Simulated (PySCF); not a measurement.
**Pu(82+): ionisation energy**

Pu(82+) [Ne] 3s2 (1S) → Pu(83+) [Ne] 3s1 (2S), as a difference of total energies. Calculation: PySCF 2.14, in an even-tempered Gaussian basis (16 s from 31 bohr⁻², ratio 2.5; 13 p from 40 bohr⁻², ratio 2.5; 4 d from 140 bohr⁻², ratio 2.7; 4 f from 220 bohr⁻², ratio 2.7); scalar relativity by spin-free X2C-1e. Correlated levels: outer shells: 1s2 frozen; virtual orbitals above 40 to 60 times the deepest correlated orbital energy dropped. The calculations carry no spin-orbit coupling.

```
                method  ionisation energy (eV)
                   UHF                 12673.3
                   LDA                 12679.1
                   PBE                 12687.1
                  PBE0                 12683.9
                r2SCAN                 12672.9
                revPBE                 12685.6
                  BP86                 12686.4
    MP2 (outer shells)                 12676.3
SCS-MP2 (outer shells)                 12676.6
```

Question: How much does correlation contribute at MP2 (outer shells)?

Answer: 12676.3 − (12673.3) = 3.0 eV, measured against UHF.

Breit and QED terms and the two-electron picture change are absent.

For comparison: 12660 ± 170 eV (theoretical estimate listed by NIST; NIST Atomic Spectra Database, ionization energies).
